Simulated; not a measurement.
## Calibrating HF/def2-SVP on fluorocarbon molecules

The atomisation enthalpy at 298 K in kJ/mol of 8 fluorocarbon molecules: x at HF/def2-SVP, y from tabulated heats of molecules and atoms (Active Thermochemical Tables, CRC Handbook of Chemistry and Physics). Shapes, held fixed at every level: PBE0-D4/def2-TZVP. Flexible molecules stand in one conformer, not always the lowest. Computed values hold a harmonic thermal term (PBE0-D4/def2-TZVP) and the atoms' spin-orbit lowering. Programs: an electronic-structure code.

```
                      molecule  x (kJ/mol)  y (kJ/mol)
       CH2F2 (difluoromethane)        1241        1763
       CHF3 (trifluoromethane)        1280        1869
      CF4 (tetrafluoromethane)        1315           ?
     C2HF3 (trifluoroethylene)        1605        2378
  C2H2F2 (vinylidene fluoride)        1677        2361
   C2H4F2 (1,2-difluoroethane)        2111        2915
C2H3F3 (1,1,2-trifluoroethane)        2123        3057
     C2HF5 (pentafluoroethane)        2148        3149
```

Q: Fit y = c + s·x to the known rows and predict y for CF4.

A: 
1. Means of the 7 rows: x = 1740.71, y = 2498.9.
2. Σ(Δx)² = 933585, Σ(Δx·Δy) = 1315344, so the slope is 1315344/933585 = 1.4089.
3. Intercept: 2498.9 − (1.4089) × 1740.71 = 46.4. The largest residual of the fit is 106.
4. CF4: 46.4 + 1.4089 × 1315 = 1899 kJ/mol.

The tabulated heats give 1968 kJ/mol, so the prediction is off by -69 kJ/mol, within the largest residual. Uncorrected, HF/def2-SVP misses CF4 by -653 kJ/mol, and the other rows by 758 on average. With references in doubt, neither the misses nor the line can be laid on the level alone. Hartree–Fock lacks correlation, which doesn't scale simply with the atomisation energy. Left out in turn, the other rows are missed by 73 kJ/mol on average. The heats of C2HF5 (pentafluoroethane) come from older tables and can be uncertain by 10 kJ/mol or more. The tabulated values of C2HF3, C2H2F2, C2H3F3 are in doubt (older tables, estimates, or at odds with other calculations) and kept here.

Timing: 16 timed runs behind this (inputs of 5 to 8 atoms) needed 0.3 s to 2 min of wall time each (median 8 s), on 2 to 4 threads of Arm Neoverse V1 or Arm Neoverse V2 (where recorded). Launch command of the longest: `dft run in.yaml --threads 4 --pin off --events-out ev --progress --plain --max-ram 10444MiB`. Some hosts were shared, so the times are rough. The program was a development build.
